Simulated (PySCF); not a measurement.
C2H7AlO (SMILES [CH3][Al]([CH3])[OH]), singlet, at a GFN2-xTB geometry (such geometries of metal compounds can be far from the true shape). Base run: PySCF with DF-M062X/6-311++G**.

The PySCF input:
```python
from pyscf import gto, scf, dft
import numpy

mol = gto.Mole()
mol.atom = '''
    Al    0.04367935   -0.01071840    0.02948782
    C    -1.44752066   -1.34195573    0.04740224
    H    -1.11874466   -2.31455965   -0.32848525
    H    -2.30192831   -1.03442102   -0.55700306
    H    -1.81385232   -1.51596260    1.06270237
    C     0.01448756    1.69360541   -1.01483942
    H     0.85812912    1.75048597   -1.70790879
    H     0.09954629    2.56465910   -0.35957311
    H    -0.89618418    1.81920068   -1.60203496
    O     1.38167833   -0.33904782    0.93276771
    H     2.14997442   -0.52757875    1.45144254
'''
mol.basis = '6-311++g**'
mol.verbose = 4
mol.build()
print('smallest overlap eigenvalue', numpy.linalg.eigvalsh(mol.intor('int1e_ovlp'))[0])

mf = dft.RKS(mol)
mf.xc = 'm062x'
mf = mf.density_fit(auxbasis='def2-universal-jkfit')
mf.kernel()
```

Variants of this job, named by their change:

```csv
change,ΔE vs base (mEh),basis functions,orbitals kept,dipole (D),SCF cycles,outcome
base,0.000,145,145,0.74,9,converged
remove_linear_dep_ threshold = 1e-4,0.000,145,145,0.74,9,converged
remove_linear_dep_ threshold = 1e-2,-,145,-,-,50,not converged
remove_linear_dep_ threshold = 1e-3,-,145,-,-,50,not converged
remove_linear_dep_ threshold = 1e-5,0.000,145,145,0.74,9,converged
remove_linear_dep_ threshold = 1e-8,0.000,145,145,0.74,9,converged
remove_linear_dep_ threshold = 1e-6,0.000,145,145,0.74,9,converged
cart = on,[?],[?],[?],0.74,10,converged
```

**Question.** Some entries are withheld; supply them.

**Answer.** 
- cart = on, ΔE vs base (mEh): -1.745
- cart = on, basis functions: 149
- cart = on, orbitals kept: 149
